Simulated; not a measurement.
A nudged elastic band was laid between two geometries of FGeH$_{3}$O (6 atoms, charge 0, multiplicity 1).

Method: RKS PBE0-D4/def2-SVP.

| Item | Value |
| --- | --- |
| movable images | 7 |
| climbing image | yes |
| spring | 5.0 eV/Å² |
| optimiser | quadratic models (default) |
| start path | through a guess of the saddle point |
| force threshold | 0.05 eV/Å |
| iteration limit | 60 |
| end points | relaxed |

Image 0:

```xyz
6
Properties=species:S:1:pos:R:3
Ge 0.178 0.044 0.132
F 0.260 0.111 1.870
H 1.607 -0.285 -0.327
H -0.425 1.352 -0.376
O -0.972 -1.220 -0.294
H -0.724 -2.091 0.035
```

Image 8:

```xyz
6
Properties=species:S:1:pos:R:3
Ge 0.471 0.867 -0.255
F 0.843 0.311 1.428
H 0.413 -1.378 0.580
H -1.126 0.968 -0.012
O 0.135 -1.334 -0.357
H -0.813 -1.523 -0.344
```

Task: Which bonds break or form, and what moves?

Result: Bonds broken: Ge1–H3. Bonds formed: H3–O5.

Task: Give the energies along the band, and the barrier.

Result: The forces met the threshold. The highest image is number 3 of 0 to 8, 2.61 eV above the first end and 1.78 eV above the last; the last end lies 0.83 eV above the first. Neighbouring images differ by up to 2.2 eV, so the band resolves the path poorly. A vibrational analysis at the climbing image gives one clearly imaginary mode, 1301i cm⁻¹: a first-order saddle point. The orbitals stay closed-shell, which can raise the energy where a bond breaks towards radicals; this wasn't checked here.

```
image  path coordinate (Å)  energy (eV)  Ge1–H3 (Å)  H3–O5 (Å)
    0                 0.00         0.00        1.54       2.74
    1                 0.85         0.02        1.53       2.66
    2                 1.69         0.36        1.51       2.77
    3                 2.54         2.61        1.62       2.92
    4                 3.28         1.70        2.41       3.35
    5                 4.03         1.65        2.76       3.00
    6                 4.78         1.51        2.52       2.16
    7                 5.53         1.36        2.09       1.34
    8                 6.28         0.83        2.40       0.98
```

Task: What is the geometry of the highest image?

Result: 
```xyz
6
Properties=species:S:1:pos:R:3:forces:R:3
Ge 0.230 -0.052 -0.276 0.01 -0.01 -0.02
F 1.056 0.082 1.564 0.00 0.01 0.02
H 1.686 0.038 0.430 0.01 -0.01 0.00
H -0.909 1.011 -0.221 -0.01 0.01 0.00
O -0.597 -1.614 -0.320 0.00 0.02 0.00
H -1.542 -1.555 -0.137 -0.01 -0.02 0.00
```

The band took 25 iterations and roughly 4 core-minutes.

Run time: 3.6 min on 1 thread of Intel(R) Xeon(R) 6975P-C (Granite Rapids), with other jobs on the host, peak memory 0.16 GiB.
